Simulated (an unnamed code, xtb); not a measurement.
One start, two levels: [TiCl3(OH)]+, ligands placed rigidly round Ti1: trigonal monopyramidal.

```xyz
6

Ti    -0.4214    -0.0541    -0.2839
Cl     0.2354     1.3383     1.1817
Cl    -0.5338     1.5126    -1.7219
Cl    -2.1146    -0.5191     0.9168
O      0.9943    -0.9165    -0.0991
H      1.8400    -1.3614     0.0066
```
Charge +1, spin multiplicity 2.

With GFN2-xTB (xtb 6.7.1) the first stationary point (minimum) lies 36.70 kJ/mol below the start; the intended bonds are there, in a shape that is four-coordinate with largest angles of 117° and 117°; point group C3v.

Q: What does PBE0/def2-TZVP, unrestricted in the unnamed code give from the same start?

A: The same connectivity: the first stationary point (minimum) lies 80.7 kJ/mol below the start; the intended bonds are there, in a shape that is four-coordinate with largest angles of 116° and 116°, with a short Cl···Cl contact of 2.70 Å; point group Cs.
Bond lengths (Å): Ti1–Cl2 2.261, Ti1–Cl3 2.121, Ti1–Cl4 2.261, Ti1–O5 1.705, O5–H6 0.966; angles (°): Cl2–Ti1–Cl3 116.0, Cl2–Ti1–Cl4 73.4, Cl2–Ti1–O5 115.2, Cl3–Ti1–Cl4 116.0, Cl3–Ti1–O5 114.7, Cl4–Ti1–O5 115.2, Ti1–O5–H6 163.4. The multiplicity was held at 2; other spin states were not compared, and one may lie lower.
GFN2-xTB: This xTB method has no spin polarisation; the multiplicity only sets the occupations.
PBE0: <S²> = 0.76. Bonds are judged by distance (1.2 times the sum of covalent radii, 1.32 for bridging hydrogen, 1.5 where pieces are held stiffly; atoms across a flat four-ring of two O, N, S or halogen bridges, and doubly bridged s-block atoms, are not joined).
